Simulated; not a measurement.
Basis-set series for C₂H₇FOSi, SMILES `FCCO[SiH3]`. The species carries charge 0 and has multiplicity 1. Geometry: relaxed with PBE0-D4/def2-TZVP. It is one conformer, not always the lowest.

| functional | basis | functions | energy (Eh) | HOMO (eV) | LUMO (eV) |
| --- | --- | --- | --- | --- | --- |
| PBE0-D4 | def2-TZVPP | 264 | -544.72481 | -8.33 | 0.24 |
| PBE0-D4 | def2-QZVPP | 508 | -544.74924 | -8.36 | 0.07 |
| ωB97M-V | def2-TZVPP | 264 | -544.99963 | -10.70 | 1.90 |
| ωB97M-V | def2-QZVPP | 508 | -545.02271 | -10.72 | 1.50 |

(1) Give the rows for def2-SVP. (An estimate is asked.)

Results:

(1) The calculation gave: 
```json
{"functional": "PBE0-D4", "basis": "def2-SVP", "functions": "109", "energy (Eh)": "-544.31531", "HOMO (eV)": "-8.21", "LUMO (eV)": "0.75"}
{"functional": "ωB97M-V", "basis": "def2-SVP", "functions": "109", "energy (Eh)": "-544.57953", "HOMO (eV)": "-10.55", "LUMO (eV)": "2.66"}
```

Positive LUMOs are unbound and depend on the basis.

Program: an electronic-structure code.

Wall-clock times of runs on this molecule (12 atoms): PBE0-D4/def2-SVP single point, 1.2 s; PBE0-D4/def2-QZVPP single point, 10 s; wB97M-V/def2-TZVPP single point, 14 s; PBE0-D4/def2-TZVP vibrational analysis, 3.1 min. They ran on 4 threads of Arm Neoverse V1. The hosts were shared with other jobs. The program was a development build.
